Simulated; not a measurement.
Reactions of `ClBCl`.

Computed with an electronic-structure code on PBE0-D4/def2-TZVP structures; ΔE is electronic, products minus reactants. CCSD(T)/CBS adds triple-zeta CCSD(T) − MP2 to the extrapolated MP2 energy (def2 sets, frozen cores). Small cases extrapolate CCSD(T) itself. Double bonds are as drawn, so ΔE can hold a change between cis and trans. Functionals use def2-TZVPP. B3LYP here is the variant with VWN-RPA as its local correlation; programs differ in this. Open shells (•) are unrestricted, without spin–orbit coupling. Elements past krypton have def2 core potentials. For Sb outer-core shells are correlated without core-valence functions, which leaves a few kJ/mol of doubt a bond. Each species was taken in one conformer, which may not be the lowest.

```tsv
reaction	CCSD(T)/CBS(def2) (kJ/mol)
`ClBCl` + `C/C=C\BN` → `C/C=C\BCl` + `NBCl`	?
`ClBCl` + `C#CB[SiH2]C` → `C#CB(Cl)Cl` + `B[SiH2]C`	24
`ClBCl` + `[SiH3]`• → `Cl[B]Cl`• + SiH₄	55
`ClBCl` + CH₃SH → `SCBCl` + HCl	82
`ClBCl` + `C[SiH]([AlH2])[SbH2]` → `[AlH2][BH]Cl` + `C[SiH](Cl)[SbH2]`	42
```

Question: Fill in the missing values. (An estimate is asked.)

Answer: Computed: `ClBCl` + `C/C=C\BN` → `C/C=C\BCl` + `NBCl`: -16.0 kJ/mol.

Largest T1 diagnostic: 0.015, for `Cl[B]Cl`•.

Extrapolated directly: `ClBCl` + `[SiH3]`• → `Cl[B]Cl`• + SiH₄.

Wall times of runs on species here (2 to 13 atoms): PBE0-D4/def2-TZVPP single point (16 runs), 0.2 to 5 s each; PBE0-D4/def2-TZVP vibrational analysis (14 runs), 1.5 s to 4 min each. They ran on 2 to 4 threads of various AMD EPYC, Arm Neoverse and Intel Xeon processors (where recorded). Some hosts were shared, and the program was a development build.
